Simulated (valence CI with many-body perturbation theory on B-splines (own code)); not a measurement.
Pu IV: E2, M1 decay

Method: valence CI with perturbative core correlation (CI+MBPT): five valence electrons over a frozen Dirac-Fock core [Rn], a basis of 7 s, 7 p, 7 d, 7 f, 4 g, 2 h functions for each j, with the one-electron correlation potential Σ1, the two-electron term Σ2, the three-electron term Σ3, Breit, model QED; the open f shell's mean field enters the energy denominators; selected CI, second order for the rest, scaled by the run's own slope (own B-spline code, finite nucleus).

With an open or low-lying f shell, different configurations can be misplaced against each other by up to about 5,000 cm⁻¹. No measured levels were compared; by estimate terms of the open shell hold to a few per cent of their energy, and close levels can change places. Core correlation moves these levels by up to 3000 cm⁻¹, and in measured spectra 5 to 20 % of such shifts remained as error; rates that hang on mixing are uncertain with them. Not all symmetries were solved, so the list stops early. Among the levels kept, up to 920 cm⁻¹ of a level comes from second order outside the variational space, and about a tenth of that is noise between levels of different J, which matters for small intervals. Only levels of the ground parity were solved; by the run's estimate the other parity begins above the list, which can be wrong where configurations are misplaced.

Lines 1 to 16 of 16 in falling wavelength, among levels below 1.611 eV, chosen from the decays that carry over 1 % of a level's rate. Wavelengths and rates use the calculated energies, so an error of 2000 cm⁻¹ moves a line at 2877 nm by 58 % and its rate by three times that or more. Electric multipoles are in the length gauge, E1 and E2 with the static RPA response of the core. S is in atomic units (e²a₀⁴ for E2 and M2, e²a₀⁶ for E3), for M1 in squared Bohr magnetons. Weak lines are less certain than strong ones. Lines between different terms over intervals too small for the method are left out, as are lines whose strength nearly cancels. Intervals below about 2000 cm⁻¹, as at the head of this list, are uncertain by tens of per cent. The highest levels of a list are the least certain.

Names give the largest LS component (configuration and term), which can be under half, so a name can repeat, a term be missing and a line seem to break the LS rules; names also repeat where a configuration has a term twice.

```csv
λ vac (nm),Upper,Lower,Type,A (s⁻¹),S (a.u.)
50070,5f5 6F°_1/2,5f5 6F°_3/2,M1,1.06e-03,9.88e+00
4398,5f5 6H°_13/2,5f5 6H°_11/2,M1,7.80e-01,3.45e+01
3754,5f5 6H°_11/2,5f5 6H°_9/2,M1,1.66e+00,3.91e+01
3439,5f5 6F°_9/2,5f5 6F°_7/2,M1,1.26e+00,1.90e+01
3326,5f5 6F°_7/2,5f5 6F°_5/2,M1,1.61e+00,1.76e+01
3230,5f5 6H°_9/2,5f5 6H°_7/2,M1,2.75e+00,3.44e+01
2890,5f5 6H°_7/2,5f5 6H°_5/2,M1,2.94e+00,2.10e+01
2877,5f5 6F°_7/2,5f5 6H°_9/2,M1,8.46e-02,5.98e-01
2805,5f5 6F°_5/2,5f5 6H°_7/2,M1,1.09e-01,5.33e-01
2688,5f5 6F°_9/2,5f5 6H°_11/2,M1,4.47e-02,3.22e-01
1566,5f5 6F°_9/2,5f5 6H°_9/2,M1,1.55e-01,2.21e-01
1522,5f5 6F°_7/2,5f5 6H°_7/2,M1,8.11e-01,8.47e-01
1423,5f5 6F°_5/2,5f5 6H°_5/2,M1,3.23e+00,2.07e+00
1419,5f5 6F°_3/2,5f5 6H°_5/2,M1,1.01e+00,4.29e-01
1380,5f5 6F°_1/2,5f5 6H°_5/2,E2,5.96e-04,5.34e-01
996.7,5f5 6F°_7/2,5f5 6H°_5/2,M1,2.63e-02,7.73e-03
```

Time and hardware: the run behind this took 40 min of wall time on one thread of Intel Xeon at 2.3 GHz. The host was shared with other jobs.
